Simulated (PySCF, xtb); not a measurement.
C2H8FNSi, SMILES C[C@@H](N)[SiH2]F. The values are those of a single conformer.

Harmonic wavenumbers (cm⁻¹) from GFN2-xTB (xtb 6.7.1) at its own minimum, in rising order: 58, 141, 207, 227, 281, 304, 400, 523, 576, 671, 719, 751, 809, 916, 971, 1018, 1034, 1137, 1200, 1302, 1311, 1409, 1494, 1508, 1568, 2312, 2365, 2764, 3002, 3039, 3047, 3368, 3416.

**Question.** What does PBE-D3(BJ)/def2-SVP (PySCF) give at its own minimum? (An estimate is asked for; the answer gives what the named calculation found.)

**Answer.** 85, 128, 222, 263, 264, 332, 411, 571, 669, 713, 808, 820, 889, 907, 919, 977, 1016, 1107, 1173, 1284, 1296, 1341, 1408, 1429, 1577, 2164, 2187, 2832, 2955, 3033, 3061, 3387, 3478. Paired by order, the mean absolute difference is 47 cm⁻¹ and the zero-point energies are 62.7 and 62.5 kcal/mol.
